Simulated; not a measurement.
The numbers below are computed, except where a source is named.
Neutral radon inside a hard spherical wall (all orbitals vanish at R), configuration held at [Rn] and not refilled when levels cross. Code: a radial shooting solver on a logarithmic mesh with Libxc functionals. Model: scalar-relativistic Kohn-Sham, LDA (Slater exchange, VWN5 correlation), spin-unpolarised, spherical densities, finite nucleus; Fermi nuclear charge, rms radius 5.6915 fm. Eigenvalues in eV, with the zero of energy where the potential of the charges vanishes at infinity; a dash marks a level that is unbound or too diffuse for the functional's potential to be trusted. A positive occupied level is held by the wall or, in an anion where self-interaction has pushed it up, behind a barrier. The pressure on the wall is -dE/dV.

| R (bohr) | E (hartree) | kinetic (hartree) | e(5p) | e(5d) | e(6s) | e(6p) | e(7s, empty) | e(6d, empty) | pressure (GPa) |
|---|---|---|---|---|---|---|---|---|---|
| free | -23535.2235 | 26959.916 | -127.88 | -46.411 | -22.142 | -7.894 | -0.741 | - | 0 |
| 20 | -23535.2235 | 26959.916 | -127.88 | -46.411 | -22.142 | -7.894 | -0.739 | 0.854 | < 0.0001 |
| 10 | -23535.2234 | 26959.917 | -127.87 | -46.405 | -22.137 | -7.890 | -0.391 | 1.809 | 0.00213 |
| 7 | -23535.2178 | 26959.969 | -127.63 | -46.163 | -21.926 | -7.690 | 1.449 | 3.378 | 0.407 |
| 6 | -23535.1979 | 26960.120 | -127.07 | -45.613 | -21.464 | -7.229 | 3.765 | 4.914 | 2.50 |
| 3 | -23532.1390 | 26974.184 | -107.41 | -27.090 | -3.831 | 15.411 | 74.082 | 43.983 | 1470 |
| 2 | -23510.7465 | 27055.508 | -59.738 | 19.726 | 68.510 | 108.51 | 293.72 | 169.12 | 34200 |

Cost: 7 timed runs behind this needed 0.15 to 0.19 s of wall time each (median 0.17 s), on one thread (processor not recorded).
